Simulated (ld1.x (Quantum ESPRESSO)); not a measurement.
polonium: one change to a TM potential, before and after

```json
{"Element": "polonium", "Generator": "ld1.x (Quantum ESPRESSO) 7.5", "Type": "norm-conserving Troullier–Martins (Kleinman–Bylander form)", "Functional": "BLYP", "Relativity": "scalar-relativistic", "Frozen core": "[Xe] 4f14", "Valence charge": "16", "Reference configuration": "5d10 6s2 6p2 (charge +2)", "Partial waves": "6s (bound): rc 1.65 bohr; 6p (bound): rc 2.30 bohr; 5d (bound): rc 1.45 bohr", "Local potential": "the d channel", "Core correction": "a·sin(br)/r model core inside 1.30 bohr"}
```

Change: all radii but the core radius scaled by about 1.26 (s 2.08, p 2.90, d 1.84 bohr).

Cutoffs: the cutoffs (Ry, on a coarse ladder) from which the occupation-weighted sum of valence levels, in a spherical-Bessel basis at the reference potential, stays within 10 and 1 mRy of its value at 400 Ry; they do not see the model core or the augmentation charge, which bear on the density cutoff. Errors are all-electron minus pseudo energies relative to the spin-unpolarised reference configuration.

**Question.** Predict the effect on cutoff, ghosts and configuration errors.

**Answer.** The potential gets neither clearly harder nor softer (60 Ry and 100 Ry → 60 Ry and 100 Ry); both files keep a bound ghost (p, s); of the 7 tests that both files solve, the error grows in 3 and shrinks in 3 by more than 15 % and 0.3 meV (median size 5.7 → 6.7 meV).

| quantity | base | changed |
| --- | --- | --- |
| cutoff, loose | 60 Ry | 60 Ry |
| cutoff, tight | 100 Ry | 100 Ry |
| loose cutoff by channel (10 mRy a level) | s 30 Ry, p 10 Ry, d 50 Ry | s 21 Ry, p 6 Ry, d 50 Ry |
| bound ghosts | s, p | s, p |
| error for 5d10 6s2 6p4, meV [ΔE -25.99 eV] | +2.0 | -15 |
| error for 5d10 6s2 6p3, meV [ΔE -16.91 eV] | +5.7 | +0.1 |
| error for 5d10 6s2 6p1, meV [ΔE 25.50 eV] | -14 | -22 |
| error for 5d10 6s1 6p4, meV [ΔE -4.74 eV] | -4.7 | +2.0 |
| error for 5d10 6s2 6p4.3, meV [ΔE -27.33 eV] | -0.2 | -20 |
| error for 5d10 6s0 6p6, meV [ΔE -2.65 eV] | -32 | +0.7 |
| error for 5d10 6s1 6p5, meV [ΔE -14.49 eV] | -5.9 | -6.7 |

 A true bound ghost makes a file unfit for plane-wave use even where its test errors are small: the radial tests pick states by their node count and pass the ghost by.

Of two timed runs behind this, the shorter needed 2.1 s of wall time and the longer 3.6 s, on one thread (processor not recorded).
